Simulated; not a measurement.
`[BH2][Zn][S][SiH3]` + H₂O → `[BH2][Zn][OH]` + `[SiH3]S` at 700 K and 1 bar (formal hydrolysis of a Zn–S bond).

Computed with an electronic-structure code on PBE0-D4/def2-TZVP structures; ΔE is electronic, products minus reactants. CCSD(T)/CBS is the MP2 limit (def2-TZVPP, def2-QZVPP) plus CCSD(T) − MP2 in def2-TZVPP, frozen cores. This one scheme is used for every species. Scalar relativity is left out up to krypton. One conformer a species, not always the lowest.

```json
{"species": "`[BH2][Zn][S][SiH3]`", "CCSD(T)/CBS energy (Eh)": "-2493.04733", "H − E (kJ/mol)": "201.2", "S (J/(mol·K))": "497.8"}
{"species": "H₂O", "CCSD(T)/CBS energy (Eh)": "-76.37941", "H − E (kJ/mol)": "80.5", "S (J/(mol·K))": "218.4"}
{"species": "`[BH2][Zn][OH]`", "CCSD(T)/CBS energy (Eh)": "-1880.12839", "H − E (kJ/mol)": "137.7", "S (J/(mol·K))": "378.5"}
{"species": "`[SiH3]S`", "CCSD(T)/CBS energy (Eh)": "-689.27336", "H − E (kJ/mol)": "135.5", "S (J/(mol·K))": "340.5"}
```

H − E and S are ideal-gas, rigid-rotor, harmonic terms from PBE0-D4/def2-TZVP, for one conformer and one mirror image of each species. 1 Eh = 2625.50 kJ/mol, R = 8.31446 J/(mol·K).

**Question.** By hand: ΔE, ΔH, ΔS and ΔG.

**Answer.** ΔE = (-1880.12839) + (-689.27336) − (-2493.04733) − (-76.37941) = 0.02499 Eh = 65.6 kJ/mol. Δ(H − E) = 137.7 + 135.5 − 201.2 − 80.5 = -8.5, so ΔH = 57.1 kJ/mol. ΔS = 378.5 + 340.5 − 497.8 − 218.4 = 2.8 J/(mol·K). ΔG = 57.1 − 700 × (2.8)/1000 = 55.1 kJ/mol.

**Question.** By hand: the equilibrium constant, and the temperature at which ΔG would vanish if ΔH and ΔS stayed fixed.

**Answer.** log₁₀ K = −ΔG/(RT ln 10) = -4.1. ΔG = 0 at ΔH/ΔS = 20393 K, far beyond where these terms or the molecules hold.

The number of gas molecules stays the same, so ΔS is small and ΔH decides. A doubt of 5 kJ/mol in ΔE shifts log₁₀ K by 0.4 here. Other conformers and mirror images would add mixing entropy, several J/(mol·K) or more a flexible species. These are equilibria of isolated gas molecules and say nothing of rates. Largest T1 diagnostic: 0.017 (customary marks: 0.02 for closed shells, 0.045 for open ones).

Wall times of runs on species here (3 to 9 atoms): CCSD(T)/def2-QZVPP single point, 1.4 s on 2 threads; PBE0-D4/def2-TZVPP single point (4 runs), 0.2 to 3.3 s each on 2 to 4 threads; CCSD(T)/def2-TZVPP single point (2 runs), 0.3 to 8 s each on 2 threads; MP2/def2-QZVPP single point, 5.5 s on 2 threads; PBE0-D4/def2-TZVP relaxation (4 runs), 0.8 to 58 s each on 2 to 4 threads; PBE0-D4/def2-TZVP vibrational analysis (4 runs), 0.8 s to 1.9 min each on 2 to 4 threads. They ran on AMD EPYC 7B13 or Arm Neoverse V1 (where recorded). Some hosts were shared, so the times are rough. The program was a development build.
